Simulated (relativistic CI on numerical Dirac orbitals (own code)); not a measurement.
## What each ingredient does to the levels of Cm¹⁶⁺

Base calculation: Dirac-Coulomb-Breit CI, separate exchange-only KLI orbitals for each configuration, a model potential for QED, unscaled Slater integrals.

CI space (outside the closed core [Xe] 4f14): 5d10 6s2, 5d10 6s 6p, 5d10 6s 5f, 5d10 6s 6d, 5d9 6s2 5f, 5d10 6s 6f, 5d10 5f 6d, 5d10 6p 6d, 5d10 6s 6g, 5d10 5f2, 5d9 5f3, 5d10 6p2, 5d9 5f 6p2, 5d10 5f 6p, 5d9 5f2 6p. Double excitations out of closed p, d and f shells are left out; levels of such configurations are missing from the list, as are those of other unlisted configurations, and high levels can miss mixing partners.

Variants: (1) Breit term removed; (2) configuration mixing switched off. Shifts of the energy above 5d10 6s2 1S_0, in cm⁻¹, for the lowest level and the first level of each name with at least 55 % of one term (blank where a level changes its place among those of its configuration and J or its character, or is not in the variant):

```csv
Level,Base,Δ(1),Δ(2)
5d10 6s2 1S_0,0,0,0
5d10 6s 6p 3P°_0,187530,-1493,+1707
5d10 6s 6p 3P°_1,202302,-1442,+7504
5d10 6s 5f 3F°_2,208996,+2438,+5923
5d10 6s 5f 3F°_3,212686,+2517,+5843
5d10 6s 5f 3F°_4,225128,+3092,+5761
5d10 6s 5f 1F°_3,235382,+3006,+6164
5d10 6s 6p 3P°_2,375794,+500,+3324
5d10 6s 6p 1P°_1,406258,+515,+21212
5d10 5f 6p 3G_3,444025,+977,-5696
5d10 5f2 3H_4,446311,+4682,-5273
5d10 6p2 3P_0,456096,-1905,-1162
5d10 5f2 3H_5,461313,+5466,-6044
5d10 5f2 3F_2,463635,+3592,-12544
```

At this charge transitions that keep the count of f electrons are usually good to a few per cent. Terms inside the open d or f shell come out 10 to 20 % too wide with unscaled integrals. Levels that differ in their count of f electrons can be misplaced by several ten thousand cm⁻¹, since the correlation energy of f electrons is missing or only estimated; rates across such gaps can be off by orders of magnitude.

Ionisation energy from one configuration of each of the two ions, the ground ones as tabulated or assumed: base 311.232 eV; Breit term removed 311.491 eV. The NIST ASD value (theoretical) is 311 ± 3 eV.

LS names give the leading component of a level, which can be under half, so a name can repeat, a term be missing and a line seem to break the LS rules.

Time and hardware: 3 timed runs behind this needed 1.7 to 2.1 s of wall time each, on one thread of Arm Neoverse V1. The hosts were shared with other jobs.
